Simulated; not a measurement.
# Relative stability

The two ends of one reaction step of CH10AlNO, singlet (PBE0-D4/def2-TZVP).

A:

Al1  (-0.578, 0.335, -0.948)
C2  (0.189, -1.435, -1.356)
H3  (-1.974, 0.762, -1.610)
H4  (0.509, 1.542, -0.824)
H5  (-0.206, 0.324, 1.563)
N6  (-1.067, 0.170, 1.025)
H7  (2.402, 0.891, 1.658)
O8  (1.503, 1.222, 1.604)
H9  (0.574, -1.472, -2.380)
H10  (1.027, -1.690, -0.697)
H11  (-0.550, -2.241, -1.274)
H12  (-1.743, 0.870, 1.312)
H13  (-1.447, -0.741, 1.257)
H14  (1.362, 1.464, 0.669)
(Å)

B:

```
atom    x (Å)    y (Å)    z (Å)
 Al1  -0.7279   0.3934   0.1701
  C2   1.6744  -1.4877  -1.6854
  H3  -1.6363  -0.9128  -0.0187
  H4  -0.6187   1.4111  -1.0628
  H5  -1.9910   2.4140   1.2696
  N6  -1.7607   1.4717   1.5635
  H7   0.8168  -1.9528  -1.1982
  O8   0.6247   0.2890   1.2560
  H9   1.4601  -0.4381  -1.8895
 H10   2.5506  -1.5656  -1.0411
 H11   1.8735  -2.0014  -2.6256
 H12  -2.6058   1.0199   1.8939
 H13  -1.0953   1.5224   2.3317
 H14   1.4356  -0.1631   1.0364
```

Program: an electronic-structure code. Basis: def2-TZVPP. Cores are frozen in the correlated methods. B3LYP uses VWN-RPA correlation.

Problem. Which structure is lower at CCSD(T), and by how much? (To be estimated.)

Solution. By the calculation: B, by 107.6 kJ/mol (electronic energy, against the other). By their contacts, A is a complex of CH₈AlN ([CH3][AlH2][NH3]) + H₂O and B is a complex of AlNH₆O ([NH3][AlH2][OH]) + CH₄.

All methods give the same order:

| method | E(B) − E(A) (kJ/mol) |
| --- | --- |
| SPW92 | -79.0 |
| PBE-D4 | -92.2 |
| BLYP-D4 | -105.2 |
| r2SCAN-D4 | -105.8 |
| B97M-V | -109.2 |
| PBE0-D4 | -96.6 |
| B3LYP-D4 | -107.8 |
| r2SCAN0-D4 | -106.5 |
| BHLYP-D4 | -114.0 |
| CAM-B3LYP-D4 | -109.6 |
| wB97X-V | -107.4 |
| wB97M-V | -105.3 |
| B2PLYP | -111.9 |
| PBE-QIDH | -104.0 |
| RPA on PBE | -109.4 |
| HF | -132.6 |
| MP2 | -109.5 |
| CCSD | -111.3 |
| CCSD(T) | -107.6 |

No T1 diagnostic of these runs exceeds 0.010.

Labels in which every atom is bracketed show which atoms are joined, not bond orders.

For scale, one of the runs: CCSD(T)/def2-TZVPP, 275 basis functions, launched by `dft run in.yaml --threads 8 --pin off --events-out ev --progress --plain --max-ram 19148MiB`. Time: 100 s of wall clock on 8 CPU threads of an Arm Neoverse V1; the host was shared. Peak host memory: 7.5 GiB.
